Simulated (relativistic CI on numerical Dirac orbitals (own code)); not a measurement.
Radial Dirac CI calculation of Db67+.

Command:

```sh
python run_levels.py task.json out
```

Input:

```
atom Db  Z=105  charge=67  electrons=38
nucleus A=268  rms_radius_fm=5.9599
hamiltonian dirac-coulomb  breit=on  qed=on  c_scale=1
orbitals kli  potential=per-configuration
slater_scale 1
correlation none
mixing on
grid step=0.0125 r_max=2.2
scf mixing=0.4 start=green max_iterations=30 tolerance=2e-08 node_fill=0.05
configurations
  [Kr] 4d2
  [Kr] 4d 4f
  [Ar] 3d10 4s2 4p5 4d3
end
```

Output:

```
SCF 1: [Kr] 4d2
 iter      energy (Ha)   residual   last orbital (Ha)
    1    -35457.520202   9.10e+00   -252.67007
    2    -35680.924887   5.20e+00   -215.39303
    3    -35786.108651   2.20e-01   -172.75979
    4    -35786.332253   1.20e-01   -173.13217
    5    -35786.400128   1.75e-03   -172.27511
    6    -35786.399987   7.13e-05   -172.28865
    7    -35786.399977   8.97e-06   -172.28821
    8    -35786.399978   1.91e-07   -172.28816
    9    -35786.399978   1.16e-07   -172.28816
   10    -35786.399978   1.16e-09   -172.28816
SCF 2: [Kr] 4d 4f
 iter      energy (Ha)   residual   last orbital (Ha)
    1    -35440.013219   9.10e+00   -243.99838
    2    -35665.372608   5.21e+00   -204.08767
    3    -35771.286731   2.27e-01   -159.39554
    4    -35771.547636   1.16e-01   -159.58432
    5    -35771.610957   2.21e-03   -158.67221
    6    -35771.610790   7.70e-05   -158.69510
    7    -35771.610786   4.16e-06   -158.69409
    8    -35771.610786   3.20e-07   -158.69404
    9    -35771.610786   1.73e-07   -158.69405
   10    -35771.610786   1.32e-09   -158.69405
SCF 3: [Ar] 3d10 4s2 4p5 4d3
 iter      energy (Ha)   residual   last orbital (Ha)
    1    -35434.703823   9.11e+00   -252.67007
    2    -35659.363058   5.21e+00   -215.31703
    3    -35765.010786   2.19e-01   -172.64473
    4    -35765.237496   1.20e-01   -173.03424
    5    -35765.303884   1.70e-03   -172.16924
    6    -35765.303761   1.37e-04   -172.18177
    7    -35765.303746   1.02e-05   -172.18182
    8    -35765.303747   2.56e-07   -172.18176
    9    -35765.303747   1.60e-07   -172.18176
   10    -35765.303747   9.75e-10   -172.18176
orbital energies (Ha): 3p3/2 -373.2174  3d3/2 -350.0905  3d5/2 -337.3298  4s -217.4142  4p1/2 -210.3645  4p3/2 -187.1173  4d3/2 -176.7165  4d5/2 -172.2882
configuration averages (Ha): Dirac-Coulomb, Breit, QED
  4p6 4d2                     -35786.399978   59.099553   44.429272
  4p6 4d 4f                   -35771.610786   59.001174   44.423993
  4p5 4d3                     -35765.303747   58.935064   44.382811
levels: no., configuration, term, J, E (cm-1), weight
   1 4p6 4d2                3F   2                0.0  0.70
   2 4p6 4d2                3P   0           126973.3  0.64
   3 4p6 4d2                3F   3           926485.4  1.00
   4 4p6 4d2                3P   2           981269.0  0.50
   5 4p6 4d2                1G   4          1003943.8  0.76
   6 4p6 4d2                3P   1          1004309.8  1.00
   7 4p6 4d2                3F   4          1896417.6  0.76
   8 4p6 4d2                1D   2          1941867.0  0.48
   9 4p6 4d2                1S   0          2066294.1  0.64
  10 4p5 4d3                3D*  2          2242256.8  0.28
  11 4p5 4d3                3P*  1          2282777.9  0.24
  12 4p5 4d3                3P*  0          2289457.9  0.51
  13 4p5 4d3                3F*  3          2307079.2  0.26
  14 4p5 4d3                5F*  3          3107407.4  0.37
lowest total energy -35688.177829 Ha
end: converged
```

Against the reference input this run has: iteration limit 30. The reference run ends at -35688.177829 Ha with Breit and QED terms. The change (iteration limit 30) leaves the energy and the levels as they were.
